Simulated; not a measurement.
C2H9NOSi, SMILES `CC(N)O[SiH3]`. Charge 0, multiplicity 1.

Cartesian coordinates in Å:
```
C -1.126 -0.678 0.872
C -0.287 -0.512 -0.376
N 0.015 -1.780 -0.947
O 0.913 0.210 -0.059
Si 1.019 1.846 0.019
H -0.572 -1.256 1.616
H -2.052 -1.203 0.636
H -1.370 0.291 1.310
H -0.841 0.067 -1.128
H 0.519 -2.356 -0.283
H 0.594 -1.676 -1.771
H 0.396 2.462 -1.188
H 2.462 2.180 0.082
H 0.331 2.403 1.218
```

Task: List the harmonic frequencies (cm⁻¹, unscaled) at PBE0-D4/def2-TZVP. (Best estimate.)

Result: the program gave: 42, 107, 168, 243, 320, 394, 420, 502, 699, 718, 771, 849, 926, 938, 961, 981, 1007, 1031, 1100, 1198, 1289, 1373, 1398, 1442, 1480, 1482, 1666, 2195, 2202, 2250, 3014, 3056, 3133, 3151, 3528, 3614.

Task: Is this a minimum?

Result: Yes, all 36 modes are real.

Task: Give the ideal-gas thermochemistry at 298.15 K and 1 bar (rigid rotor, harmonic oscillator; point group C1, symmetry number 1).

Result: Zero-point energy 297.0 kJ/mol; H(298) − E = 319.0 kJ/mol; entropy 353.7 J/(mol·K), of which translation 165.1, rotation 111.5, vibration 77.0; G(298) − E = 213.5 kJ/mol. Modes under 100 cm⁻¹ are hindered rotations or soft bends, so the harmonic entropy is rough.

Task: And at 400, 500, 600, 800 and 1000 K?

Result: 
```tsv
T (K)	H − E (kJ/mol)	S (J/mol/K)	G − E (kJ/mol)
400	332.4	392.1	175.5
500	348.3	427.4	134.5
600	366.4	460.5	90.1
800	408.2	520.4	-8.1
1000	455.5	573.0	-117.5
```

Wall-clock times of runs on this molecule (14 atoms): PBE0-D4/def2-TZVP relaxation, 15 s; PBE0-D4/def2-TZVP vibrational analysis, 1.7 min. They ran on 4 threads of AMD EPYC 9R45. The hosts were shared, and the program was a development build.
